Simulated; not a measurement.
Reactions of C$_{2}$H$_{5}$FOSi, SMILES `F[SiH2]C1CO1`.

Gas-phase electronic energies from the program, PBE0-D4/def2-TZVP geometries. CBS: MP2 limit from def2 TZ/QZ plus the TZ coupled-cluster correction, frozen cores. This one scheme is used for every species. DFT in def2-TZVPP. For Ge outer-core shells are correlated without core-valence functions, which leaves a few kJ/mol of doubt a bond. Scalar relativity is left out up to krypton. Each species was taken in one conformer, which may not be the lowest.

| reaction | PBE0-D4 (kcal/mol) | CCSD/CBS(def2) (kcal/mol) | B2PLYP (kcal/mol) | CCSD(T)/CBS(def2) (kcal/mol) |
| --- | --- | --- | --- | --- |
| `F[SiH2]C1CO1` + H₂ → `[SiH3]C1CO1` + H–F | 25.3 | 26.9 | 28.0 | 27.1 |
| `F[SiH2]C1CO1` → `FC1CO1` + `[SiH2]` | 97.8 | 98.8 | 97.2 | 99.6 |
| `F[SiH2]C1CO1` + `BO` → `BO[SiH2]F` + `C1CO1` | -23.6 | -26.5 | -26.2 | -25.6 |
| `F[SiH2]C1CO1` + `[OH][GeH3]` → `[GeH3][O]C1CO1` + `F[SiH3]` | 10.6 | 11.6 | 10.6 | 11.7 |
| `F[SiH2]C1CO1` + `[CH3][AlH2]` → `[CH3][AlH][SiH2]F` + `C1CO1` | -1.9 | 0.5 | 0.8 | 0.7 |

Largest T1 diagnostic: 0.014, for `[SiH2]`.

Wall times of runs on species here (2 to 11 atoms): PBE0-D4/def2-TZVPP single point (14 runs), 0.05 to 3.9 s each; PBE0-D4/def2-TZVP vibrational analysis (12 runs), 0.15 s to 2.4 min each. They ran on 2 to 4 threads of various Arm Neoverse and Intel Xeon processors (where recorded). Some hosts were shared, and the program was a development build.
